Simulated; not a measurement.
Results of a calculation; reference values are marked as such.
All-electron atom: Er IV in [Kr] 4d10 4f11 5s1 5p6 6s1 (not the ground configuration). Level of theory: scalar-relativistic Kohn-Sham, BLYP, spin-polarised, spherical densities, point nucleus; open shells are filled with parallel spins first (spin-orbit coupling, left out, can overturn this in heavy ions) (a radial shooting solver on a logarithmic mesh with Libxc functionals).

Unscreened Slater integrals over Kohn-Sham orbitals (hartree). They are taken over the spin-up orbitals.

| integral | value |
|---|---|
| F0(6s,6s) | 0.31553 |
| F0(6s,4f) | 0.40933 |
| G3(6s,4f) | 0.017837 |
| F0(6s,5p) | 0.38344 |
| G1(6s,5p) | 0.035633 |
| F0(6s,5s) | 0.39092 |
| G0(6s,5s) | 0.020383 |
| F0(4f,4f) | 1.2403 |
| F2(4f,4f) | 0.58614 |
| F4(4f,4f) | 0.36701 |
| F6(4f,4f) | 0.26381 |
| F0(4f,5p) | 0.77413 |
| F2(4f,5p) | 0.26424 |
| G2(4f,5p) | 0.13351 |
| G4(4f,5p) | 0.10418 |
| F0(4f,5s) | 0.86626 |
| G3(4f,5s) | 0.15783 |
| F0(5p,5p) | 0.64368 |
| F2(5p,5p) | 0.34803 |
| F0(5p,5s) | 0.68678 |
| G1(5p,5s) | 0.46017 |
| F0(5s,5s) | 0.74278 |

Derived for the open shells (J is the average intra-shell exchange parameter used in DFT+U). 4f: F4/F2 = 0.626, F6/F2 = 0.450, J = (286 F2 + 195 F4 + 250 F6)/6435 = 0.04742 hartree.

The run behind this took 0.42 s of wall time on one thread (processor not recorded).
